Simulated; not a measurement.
Reactions of CH5BO2 (`COBO`).

Isolated molecules relaxed with PBE0-D4/def2-TZVP; ΔE leaves out vibrations. CCSD(T)/CBS is the MP2 limit (def2-TZVPP, def2-QZVPP) plus CCSD(T) − MP2 in def2-TZVPP, frozen cores. This one scheme is used for every species. DFT in def2-TZVPP. B3LYP here is the variant with VWN-RPA as its local correlation; programs differ in this. No spin–orbit coupling; open shells (•) take unrestricted orbitals. Elements past krypton have def2 core potentials. For Sn outer-core shells are correlated without core-valence functions, which leaves a few kJ/mol of doubt a bond. Each species was taken in one conformer, which may not be the lowest.

```
                                               reaction  CCSD(T)/CBS(def2) (kJ/mol)
                                        `COBO` → `OBCO`                           ?
                        `COBO` + `CCl` → `COBCCl` + H₂O                           ?
                     `COBO` → `[CH2]` (triplet) + `OBO`                         381
                           `COBO` + HCl → `COBCl` + H₂O                          38
`COBO` + `C#[C][SnH2][Cl]` → `COB(O)Cl` + `C#[C][SnH3]`                          13
 `COBO` + `[SiH3]N[SiH3]` → `OBN([SiH3])[SiH3]` + CH₃OH                           ?
                        `COBO` + `CSS` → `CSSC` + `OBO`                         -58
                           `COBO` → `[BH]OC`• + `[OH]`•                         648
                        `COBO` + CH₃SH → `CSBO` + CH₃OH                          67
                                      `COBO` → `CB(O)O`                         -90
```

Problem. Fill in the missing values. (Estimate.)

Solution. The calculation gave: `COBO` → `OBCO`: +134.1 kJ/mol; `COBO` + `CCl` → `COBCCl` + H₂O: +125.2 kJ/mol; `COBO` + `[SiH3]N[SiH3]` → `OBN([SiH3])[SiH3]` + CH₃OH: +27.2 kJ/mol.

Largest T1 diagnostic: 0.015, for `[BH]OC`•.

Wall-clock times of runs on species here (2 to 13 atoms): PBE0-D4/def2-TZVPP single point (22 runs), 0.2 to 9.5 s each on 2 to 4 threads; CCSD(T)/def2-QZVPP single point (13 runs), 0.95 to 87 s each on 2 to 4 threads, plus one NVIDIA H100 GPU for 6 of the runs; MP2/def2-QZVPP single point (9 runs), 10 to 77 s each on 2 to 4 threads; PBE0-D4/def2-TZVP vibrational analysis (17 runs), 0.8 s to 9.3 min each on 2 to 4 threads. They ran on various AMD EPYC, Arm Neoverse and Intel Xeon processors (where recorded). Some hosts and some GPUs were shared, so the times are rough. The program was a development build.
